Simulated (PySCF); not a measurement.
Input of a run (PBE0-D3(BJ)/def2-SVP geometry optimisation, gas phase, def2 core potentials past Kr (PySCF 2.14.0)), started from GFN2-xTB:
```
{"job": {"xc": "PBE0", "basis": "def2-SVP", "d3": "d3bj", "grid": 1, "maxiter": 30, "shake": 0.03, "kind": "geom"}, "charge": 0, "multiplicity": 2}
Ag    -0.966180    -1.232770     0.006500
N      1.346090    -0.651010     0.064380
C      1.524640     0.739140    -0.363730
C      0.661260     1.658210     0.332870
N     -0.791220     1.255640    -0.114590
H      1.653820    -0.747930     1.026940
H      1.955470    -1.274690    -0.490540
H      2.644060     1.115180    -0.111040
H      1.447900     0.824350    -1.363800
H      0.619320     1.508140     1.456800
H      0.771660     2.691550     0.142260
H     -0.912320     1.569170    -1.026520
H     -1.565780     1.791430     0.444240
C     -3.188170    -0.979900     0.117610
N     -4.272330    -0.762660     0.126320
C     -0.651790    -3.198370    -0.068270
N     -0.304960    -4.306060    -0.119200
```

Output (energies in Eh, forces in Eh/bohr):
```
step   0  E = -522.37718742  max force = 0.190870
step   1  E = -522.42572987  max force = 0.033807
step   2  E = -522.42868234  max force = 0.006432
step   3  E = -522.42927475  max force = 0.004570
step   4  E = -522.42958173  max force = 0.002844
step   5  E = -522.42969369  max force = 0.001207
step   6  E = -522.42975226  max force = 0.001658
step   7  E = -522.42978652  max force = 0.001175
step   8  E = -522.42980240  max force = 0.000535
step   9  E = -522.42980957  max force = 0.000500
step  10  E = -522.42981545  max force = 0.000607
step  11  E = -522.42982270  max force = 0.000731
step  12  E = -522.42983106  max force = 0.000650
step  13  E = -522.42983986  max force = 0.000470
step  14  E = -522.42984729  max force = 0.000503
step  15  E = -522.42985300  max force = 0.000682
step  16  E = -522.42985726  max force = 0.000537
step  17  E = -522.42986026  max force = 0.000403
optimisation converged
```

**Question.** Summarise the run.

**Answer.** The energy falls by 1.433 eV over 18 energy and gradient evaluations, the largest force component goes from 0.1909 to 4.0e-04 Eh/bohr, and the atoms move by 0.154 Å rms after alignment. The bond that changes most is Ag1–N5 (ends: silver bonded to 2 C and 2 N; nitrogen bonded to Ag, C and 2 H), which shortens by 0.186 Å. Bonds longer at the end by more than 0.005 Å: 6 of 17; shorter: 9. Among the angles that change most is C3–C4–H11, from 118.3° to 109.5°. Among the dihedrals that turn most is N2–C3–C4–H10, from 46° to 63°. The energy never rose by more than 1e-6 Eh on the way. The first step brought 92 % of the lowering.

**Question.** What are the final bond lengths?

**Answer.** Ag1–N2 2.309 Å, Ag1–N5 2.312 Å, Ag1–C14 2.070 Å, Ag1–C16 2.071 Å, N2–C3 1.459 Å, N2–H6 1.020 Å, N2–H7 1.019 Å, C3–C4 1.522 Å, C3–H8 1.104 Å, C3–H9 1.102 Å, C4–N5 1.459 Å, C4–H10 1.102 Å, C4–H11 1.104 Å, N5–H12 1.020 Å, N5–H13 1.019 Å, C14–N15 1.165 Å, C16–N17 1.165 Å. Numbering counts from 1 in the input's order; the species is Ag(en)(CN)2 (`N#[C][Ag]1([C]#N)<-[NH2]CC[NH2]->1`) [radical].

The run used 183 basis functions and 129 SCF cycles in all.

No frequency check. ⟨S²⟩ = 0.756 (exact for a doublet: 0.75).

The PBE0-D3(BJ)/def2-SVP geometry optimisation behind this (17 atoms in its input) took 12 min on one thread of Arm Neoverse V1, with a peak memory of 1.1 GiB. The host was shared with other jobs, which can slow a run.
